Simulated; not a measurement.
Reactions of CH₄AlI (`[CH3][AlH][I]`).

Calculated with an electronic-structure code (gas phase, PBE0-D4/def2-TZVP geometries, no zero-point term in ΔE). CCSD(T)/CBS is the MP2 limit (def2-TZVPP, def2-QZVPP) plus CCSD(T) − MP2 in def2-TZVPP, frozen cores. This one scheme is used for every species. Functionals use def2-TZVPP. def2 core potentials past Kr. For I, Sn, Te outer-core shells are correlated without core-valence functions, which leaves a few kJ/mol of doubt a bond. Each species was taken in one conformer, which may not be the lowest. Close contacts that the SMILES don't draw, and that count in the energies: S···Al 2.56 Å in `[CH3][AlH][O]CS`.

```tsv
reaction	r2SCAN-D4 (kJ/mol)	B2PLYP (kJ/mol)
`[CH3][AlH][I]` + `CO[SiH]([SiH3])Cl` → `[CH3][Al]([Cl])[I]` + `CO[SiH2][SiH3]`	-55	-56
`[CH3][AlH][I]` + `CCCOCC` → `C[CH2][AlH][I]` + `CCCOC`	25	23
`[CH3][AlH][I]` + `N=C=O` → `[CH3][AlH][N]=C=O` + HI	12	5
`[CH3][AlH][I]` + `BS` → `[CH3][AlH][BH]S` + HI	188	190
`[CH3][AlH][I]` + `OCS` → `[CH3][AlH][O]CS` + HI	-13	-3
`[CH3][AlH][I]` + `CC(N)O` → `[OH][AlH][I]` + `CC(C)N`	-148	-153
`[CH3][AlH][I]` + `[SiH3][TeH]` → `[CH3][AlH][Te][SiH3]` + HI	31	35
`[CH3][AlH][I]` + `C[S][SnH3]` → `[AlH2][I]` + `CC[S][SnH3]`	49	47
`[CH3][AlH][I]` + `[CH3][AlH][SH]` → `[CH3][AlH][S]C` + `[AlH2][I]`	74	73
`[CH3][AlH][I]` + `CO[Si](O)(F)F` → `[CH3][Al]([F])[I]` + `CO[SiH](O)F`	-32	-37
```

(1) Give the CCSD(T)/CBS values in the same order. (Best estimate.)

Largest T1 diagnostic: 0.018, for `N=C=O`.

Results:

(1) Computed: -56, 23, 12, 190, -1, -155, 31, 43, 71, -34 kJ/mol.

Wall-clock times of runs on species here (2 to 18 atoms): PBE0-D4/def2-TZVPP single point (27 runs), 0.35 to 7.5 s each on 2 to 4 threads, plus one NVIDIA H100 GPU for one of the runs; PBE0-D4/def2-TZVP vibrational analysis (23 runs), 3.6 s to 4.1 min each on 2 to 4 threads. They ran on various AMD EPYC, Arm Neoverse and Intel Xeon processors (where recorded). Some hosts and some GPUs were shared with other jobs. The program was a development build.
